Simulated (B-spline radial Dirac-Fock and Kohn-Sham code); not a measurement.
Electron momentum distribution of Pa⁴⁴⁺: Compton profiles

System: Pa⁴⁴⁺ in the configuration [Kr] 4d10 4f1.

Input of the calculation (task.json; shells as n, l, electrons):

```json
{"items": [{
  "Z": 91,
  "q": 44,
  "cfg": [[1, 0, 2], [2, 0, 2], [2, 1, 6], [3, 0, 2], [3, 1, 6], [3, 2, 10], [4, 0, 2], [4, 1, 6], [4, 2, 10], [4, 3, 1]],
  "A": 231,
  "rrms": 5.6995,
  "do": ["scatter"],
  "s": [0.0, 0.07, 0.08, 0.1, 0.13, 0.16, 0.2, 0.25, 0.31, 0.39, 0.49, 0.61, 0.76, 0.95, 1.19, 1.48, 1.85, 2.31, 2.89, 3.61, 4.51, 5.64, 7.04],
  "pz": [0, 0.1, 0.2, 0.3, 0.4, 0.5, 0.6, 0.8, 1.0, 1.2, 1.4, 1.6, 1.8, 2.0, 2.5, 3.0, 4.0, 5.0, 7.0, 10.0, 15.0, 20.0, 30.0, 40.0, 60.0, 100.0],
  "hv_scatter": [1000, 2000, 5000, 17479.3, 30000, 50000, 100000, 200000]
}]}
```

Command: `python xray_run.py task.json out`

Level of theory: the impulse approximation on Dirac-Fock orbitals of the configuration average with a finite nucleus; a radial B-spline solver. pz is in atomic units of momentum; subshell profiles are per electron, for a selection of subshells; open shells are spread over both j values by their weights.

| pz | J total | J 1s1/2 | J 4s1/2 | J 4p3/2 | J 4f7/2 |
| --- | --- | --- | --- | --- | --- |
| 0 | 1.954 | 0.00756 | 0.106 | 0.0722 | 0.0404 |
| 0.5 | 1.950 | 0.00756 | 0.105 | 0.0722 | 0.0404 |
| 0.6 | 1.948 | 0.00756 | 0.104 | 0.0722 | 0.0404 |
| 0.8 | 1.944 | 0.00756 | 0.102 | 0.0722 | 0.0404 |
| 1 | 1.938 | 0.00756 | 0.0996 | 0.0721 | 0.0404 |
| 1.2 | 1.931 | 0.00756 | 0.0969 | 0.0720 | 0.0404 |
| 1.4 | 1.923 | 0.00755 | 0.0937 | 0.0719 | 0.0404 |
| 1.6 | 1.913 | 0.00755 | 0.0902 | 0.0716 | 0.0404 |
| 1.8 | 1.902 | 0.00755 | 0.0864 | 0.0713 | 0.0404 |
| 2 | 1.889 | 0.00755 | 0.0823 | 0.0708 | 0.0404 |
| 2.5 | 1.852 | 0.00755 | 0.0715 | 0.0690 | 0.0403 |
| 3 | 1.805 | 0.00754 | 0.0603 | 0.0662 | 0.0403 |
| 4 | 1.686 | 0.00752 | 0.0399 | 0.0572 | 0.0402 |
| 5 | 1.537 | 0.00751 | 0.0252 | 0.0451 | 0.0398 |
| 7 | 1.198 | 0.00746 | 0.0137 | 0.0214 | 0.0370 |
| 10 | 0.7820 | 0.00735 | 0.0125 | 0.00731 | 0.0267 |
| 15 | 0.4492 | 0.00710 | 0.00418 | 0.00577 | 0.00959 |
| 20 | 0.2845 | 0.00677 | 0.00143 | 0.00215 | 0.00268 |
| 30 | 0.1213 | 0.00595 | 0.000953 | 0.000469 | 0.000209 |
| 40 | 0.05847 | 0.00503 | 0.000243 | 0.000401 | 2.18e-05 |
| 60 | 0.01912 | 0.00332 | 4.28e-05 | 0.000116 | < 1e-6 |
| 100 | 0.004477 | 0.00129 | 2.59e-05 | 8.19e-06 | < 1e-6 |

J(0) = 1.954. The 4d5/2 subshell gives the largest part, 17 %.

Mean momentum ⟨p⟩ by subshell (a.u.): 1s1/2 109, 2s1/2 38.7, 2p1/2 50.3, 2p3/2 40.8, 3s1/2 19.4, 3p1/2 23.1, 3p3/2 20.3, 3d3/2 24.3, 3d5/2 23.5, 4s1/2 11.3, 4p1/2 12.7, 4p3/2 11.7, 4d3/2 13.1, 4d5/2 12.8, 4f5/2 14.3, 4f7/2 14.2.
